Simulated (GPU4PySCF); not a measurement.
Al2(mu-NH2)2(OMe)4 (C₄H₁₆Al₂N₂O₄), SMILES C[O][Al]([NH2])[O]C.C[O][Al]([NH2])[O]C (of the two monomers; the molecule is their bridged dimer), neutral, multiplicity 1. Atoms are numbered in the order given.

```xyz
28

Al     1.2973     0.0698    -0.4250
Al    -1.3209    -0.0852     0.5162
N      0.0182     1.3079     0.3464
H     -0.2515     2.0575    -0.2830
H      0.3070     1.7339     1.2199
O      2.5650    -0.3499     0.6325
C      3.8444     0.1560     0.8958
H      4.3000     0.6221     0.0134
H      3.8181     0.9077     1.6941
H      4.5046    -0.6526     1.2242
O      1.5604     0.5803    -2.0288
C      2.4151     0.1854    -3.0660
H      2.6178     1.0351    -3.7251
H      3.3780    -0.1875    -2.6955
H      1.9628    -0.6066    -3.6754
N     -0.0435    -1.3226    -0.2594
H     -0.3331    -1.7451    -1.1344
H      0.2267    -2.0744     0.3669
O     -1.5753    -0.5953     2.1214
C     -2.4330    -0.2085     3.1592
H     -1.9899     0.5912     3.7653
H     -3.4014     0.1507     2.7892
H     -2.6235    -1.0588     3.8211
O     -2.5942     0.3326    -0.5356
C     -3.8616    -0.1960    -0.8128
H     -4.5300     0.5999    -1.1553
H     -3.8130    -0.9523    -1.6059
H     -4.3213    -0.6637     0.0667
```

Geometry: B3LYP-D3(BJ)/def2-TZVP. The isomer is the one that the SMILES or the coordinates give; other isomers of the formula were not compared. One conformer was computed; it need not be the lowest.

Two levels are set side by side: PBE-D3(BJ)/def2-TZVP (GPU4PySCF) and B3LYP-D3(BJ)/def2-TZVP (GPU4PySCF). Each level has its own optimised geometry; the coordinates shown are those of the second. Frequencies come from the Hessian of GPU4PySCF at each geometry. Differences are taken from unrounded values.

```json
[
 {"quantity": "mean bond length (Å)", "B3LYP-D3(BJ)": "1.385"},
 {"quantity": "bond Al1–Al2 (Å)", "B3LYP-D3(BJ)": "2.787"},
 {"quantity": "bond Al1–N3 (Å)", "B3LYP-D3(BJ)": "1.940"},
 {"quantity": "bond Al1–O6 (Å)", "B3LYP-D3(BJ)": "1.703"},
 {"quantity": "bond Al1–O11 (Å)", "B3LYP-D3(BJ)": "1.703"},
 {"quantity": "bond Al1–N16 (Å)", "B3LYP-D3(BJ)": "1.940"},
 {"quantity": "bond Al2–N3 (Å)", "B3LYP-D3(BJ)": "1.940"},
 {"quantity": "bond Al2–N16 (Å)", "B3LYP-D3(BJ)": "1.940"},
 {"quantity": "bond Al2–O19 (Å)", "B3LYP-D3(BJ)": "1.703"},
 {"quantity": "bond Al2–O24 (Å)", "B3LYP-D3(BJ)": "1.704"},
 {"quantity": "bond O6–C7 (Å)", "B3LYP-D3(BJ)": "1.401"},
 {"quantity": "bond O11–C12 (Å)", "B3LYP-D3(BJ)": "1.401"},
 {"quantity": "bond O19–C20 (Å)", "B3LYP-D3(BJ)": "1.401"},
 {"quantity": "bond O24–C25 (Å)", "B3LYP-D3(BJ)": "1.401"},
 {"quantity": "bond N3–H4 (Å)", "B3LYP-D3(BJ)": "1.015"},
 {"quantity": "bond N3–H5 (Å)", "B3LYP-D3(BJ)": "1.014"},
 {"quantity": "bond C7–H8 (Å)", "B3LYP-D3(BJ)": "1.097"},
 {"quantity": "highest harmonic wavenumber (cm⁻¹)", "B3LYP-D3(BJ)": "3571"},
 {"quantity": "mean harmonic wavenumber (cm⁻¹)", "B3LYP-D3(BJ)": "1256"},
 {"quantity": "zero-point energy (kcal/mol)", "B3LYP-D3(BJ)": "140.05"}
]
```

Problem. What does PBE-D3(BJ) give, and how far is it from B3LYP-D3(BJ)? (Estimate from the structure and the level; the computed values follow.)

Solution. 
```json
[
 {"quantity": "mean bond length (Å)", "PBE-D3(BJ)": "1.395", "PBE-D3(BJ) minus B3LYP-D3(BJ)": "0.010"},
 {"quantity": "bond Al1–Al2 (Å)", "PBE-D3(BJ)": "2.801", "PBE-D3(BJ) minus B3LYP-D3(BJ)": "0.014"},
 {"quantity": "bond Al1–N3 (Å)", "PBE-D3(BJ)": "1.950", "PBE-D3(BJ) minus B3LYP-D3(BJ)": "0.010"},
 {"quantity": "bond Al1–O6 (Å)", "PBE-D3(BJ)": "1.718", "PBE-D3(BJ) minus B3LYP-D3(BJ)": "0.015"},
 {"quantity": "bond Al1–O11 (Å)", "PBE-D3(BJ)": "1.718", "PBE-D3(BJ) minus B3LYP-D3(BJ)": "0.015"},
 {"quantity": "bond Al1–N16 (Å)", "PBE-D3(BJ)": "1.950", "PBE-D3(BJ) minus B3LYP-D3(BJ)": "0.010"},
 {"quantity": "bond Al2–N3 (Å)", "PBE-D3(BJ)": "1.950", "PBE-D3(BJ) minus B3LYP-D3(BJ)": "0.010"},
 {"quantity": "bond Al2–N16 (Å)", "PBE-D3(BJ)": "1.950", "PBE-D3(BJ) minus B3LYP-D3(BJ)": "0.009"},
 {"quantity": "bond Al2–O19 (Å)", "PBE-D3(BJ)": "1.718", "PBE-D3(BJ) minus B3LYP-D3(BJ)": "0.015"},
 {"quantity": "bond Al2–O24 (Å)", "PBE-D3(BJ)": "1.718", "PBE-D3(BJ) minus B3LYP-D3(BJ)": "0.015"},
 {"quantity": "bond O6–C7 (Å)", "PBE-D3(BJ)": "1.408", "PBE-D3(BJ) minus B3LYP-D3(BJ)": "0.007"},
 {"quantity": "bond O11–C12 (Å)", "PBE-D3(BJ)": "1.408", "PBE-D3(BJ) minus B3LYP-D3(BJ)": "0.007"},
 {"quantity": "bond O19–C20 (Å)", "PBE-D3(BJ)": "1.408", "PBE-D3(BJ) minus B3LYP-D3(BJ)": "0.007"},
 {"quantity": "bond O24–C25 (Å)", "PBE-D3(BJ)": "1.408", "PBE-D3(BJ) minus B3LYP-D3(BJ)": "0.007"},
 {"quantity": "bond N3–H4 (Å)", "PBE-D3(BJ)": "1.023", "PBE-D3(BJ) minus B3LYP-D3(BJ)": "0.008"},
 {"quantity": "bond N3–H5 (Å)", "PBE-D3(BJ)": "1.021", "PBE-D3(BJ) minus B3LYP-D3(BJ)": "0.008"},
 {"quantity": "bond C7–H8 (Å)", "PBE-D3(BJ)": "1.106", "PBE-D3(BJ) minus B3LYP-D3(BJ)": "0.009"},
 {"quantity": "highest harmonic wavenumber (cm⁻¹)", "PBE-D3(BJ)": "3504", "PBE-D3(BJ) minus B3LYP-D3(BJ)": "-68"},
 {"quantity": "mean harmonic wavenumber (cm⁻¹)", "PBE-D3(BJ)": "1221", "PBE-D3(BJ) minus B3LYP-D3(BJ)": "-35"},
 {"quantity": "zero-point energy (kcal/mol)", "PBE-D3(BJ)": "136.11", "PBE-D3(BJ) minus B3LYP-D3(BJ)": "-3.94"}
]
```

GGA bonds tend to be longer and softer than those of functionals with exact exchange. Differences between two approximate levels are no errors against the true value.
